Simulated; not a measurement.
C2H6Al2Cl4, singlet, geometry from GFN2-xTB (such geometries of metal compounds can be far from the true shape). Base run: HF/STO-3G.

The input:
Input:
```yaml
crystal:
  periodic: [false, false, false]
  atoms:
    - {symbol: Al, position_ang: [1.28354974, -0.00405151, -0.04293520]}
    - {symbol: Al, position_ang: [-1.28327650, 0.00430630, -0.05042458]}
    - {symbol: C, position_ang: [0.00687997, 1.75758629, -0.39657645]}
    - {symbol: H, position_ang: [0.87197614, 2.30426671, 0.01970951]}
    - {symbol: H, position_ang: [-0.85705231, 2.30989658, 0.01466463]}
    - {symbol: H, position_ang: [0.01070645, 1.96950739, -1.47152813]}
    - {symbol: Cl, position_ang: [1.90567531, -0.01135752, 1.88696771]}
    - {symbol: Cl, position_ang: [2.56716234, -0.00392659, -1.61095405]}
    - {symbol: C, position_ang: [-0.00453054, -1.75539543, -0.40619720]}
    - {symbol: H, position_ang: [-0.87203976, -2.30432603, 0.00202799]}
    - {symbol: H, position_ang: [0.85698869, -2.30995590, 0.00707288]}
    - {symbol: H, position_ang: [-0.00206167, -1.96144605, -1.48229355]}
    - {symbol: Cl, position_ang: [-1.91668763, 0.00108843, 1.87581498]}
    - {symbol: Cl, position_ang: [-2.55768920, 0.01276038, -1.62590713]}
basis:
  gaussian:
    orbitals: STO-3G
hamiltonian:
  xc: hf
```

The bond that is stretched is that between atoms 13 and 2. A test that says stable can miss a lower solution.

Each row names what was changed in the base input (with any setting that the change needs).

| change | ΔE vs base (mEh) | <S^2> | stability test says |
|---|---|---|---|
| base | 0.000 | 0.000 | minimum (restricted orbitals) |
| spin_polarized = on; lower_state_search = off | 0.000 | 0.000 | undecided (no full test) |
| spin_polarized = on; lower_state_search = standard | 0.000 | 0.000 | minimum |
| bond × 1.25 | 58.801 | 0.000 | minimum (restricted orbitals) |
| spin_polarized = on; lower_state_search = off; bond × 1.25 | 58.801 | 0.000 | undecided (no full test) |
| spin_polarized = on; lower_state_search = standard; bond × 1.25 | 58.801 | 0.000 | minimum |
| bond × 1.5 | 156.0 | 0.000 | minimum (restricted orbitals) |
| spin_polarized = on; lower_state_search = off; bond × 1.5 | 156.0 | 0.000 | undecided (no full test) |
| spin_polarized = on; lower_state_search = standard; bond × 1.5 | 149.8 | 0.438 | minimum |
| bond × 1.8 | 240.0 | 0.000 | minimum (restricted orbitals) |
| spin_polarized = on; lower_state_search = off; bond × 1.8 | 240.0 | 0.000 | undecided (no full test) |
| spin_polarized = on; lower_state_search = standard; bond × 1.8 | 181.9 | 0.951 | minimum |
| bond × 2.2 | 293.4 | 0.000 | minimum (restricted orbitals) |
| spin_polarized = on; lower_state_search = off; bond × 2.2 | 183.3 | 1.001 | undecided (no full test) |
| spin_polarized = on; lower_state_search = standard; bond × 2.2 | 183.3 | 1.001 | minimum |
| bond × 3.0 | 328.2 | 0.000 | minimum (restricted orbitals) |
| spin_polarized = on; lower_state_search = off; bond × 3.0 | 183.7 | 1.001 | undecided (no full test) |
| spin_polarized = on; lower_state_search = standard; bond × 3.0 | 183.7 | 1.001 | minimum |

Where a bond breaks into two radicals, a solution with restricted orbitals usually stops being the lowest and lies too high; an unrestricted one lies lower at the price of spin contamination, which <S^2> shows.
